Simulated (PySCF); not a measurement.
Si(H)3(OAc) (C₂H₆O₂Si), SMILES CC(=O)O[SiH3]. Heavy atoms are numbered as in [SiH3:1][O:2][C:3]([CH3:4])=[O:5]. Hydrogens are named by the atom that carries them.

The structure is a stationary point at r2SCAN-D4/def2-SVP.

Computed with PBE0/def2-TZVP (PySCF).

ESP charges are fitted to the potential on shells at 1.4 to 2.0 van der Waals radii. Atomic charges (e), one atom of each kind:

```json
[
 {"atom": "Si1 (SiH3)", "meta-Löwdin": "0.71", "Mulliken": "0.30", "ESP fit": "0.35", "IAO": "0.84", "Löwdin": "…"},
 {"atom": "O2", "meta-Löwdin": "-0.57", "Mulliken": "-0.34", "ESP fit": "-0.43", "IAO": "-0.60", "Löwdin": "0.12"},
 {"atom": "C3", "meta-Löwdin": "0.54", "Mulliken": "0.33", "ESP fit": "0.88", "IAO": "0.55", "Löwdin": "-0.52"},
 {"atom": "C4 (CH3)", "meta-Löwdin": "-0.39", "Mulliken": "-0.36", "ESP fit": "-0.77", "IAO": "-0.48", "Löwdin": "…"},
 {"atom": "O5", "meta-Löwdin": "-0.45", "Mulliken": "-0.34", "ESP fit": "-0.54", "IAO": "-0.46", "Löwdin": "0.11"},
 {"atom": "H on Si1", "meta-Löwdin": "-0.09", "Mulliken": "-0.01", "ESP fit": "-0.04", "IAO": "-0.12", "Löwdin": "-0.03"},
 {"atom": "H on C4", "meta-Löwdin": "0.14", "Mulliken": "0.15", "ESP fit": "0.21", "IAO": "0.17", "Löwdin": "…"}
]
```

Q: Fill in the missing entries. (Estimate from the structure and the level; the computed values follow.)

A: 
- Si1 (SiH3), Löwdin: 0.23
- C4 (CH3), Löwdin: -0.26
- H on C4, Löwdin: 0.14

Computed Mayer and Wiberg (Löwdin basis) orders of the bonds:
```
bond    Mayer  Wiberg
------  -----  ------
Si1–O2   0.97    1.32
O2–C3    1.15    1.69
C3–C4    1.01    1.27
C3–O5    1.98    2.63
```
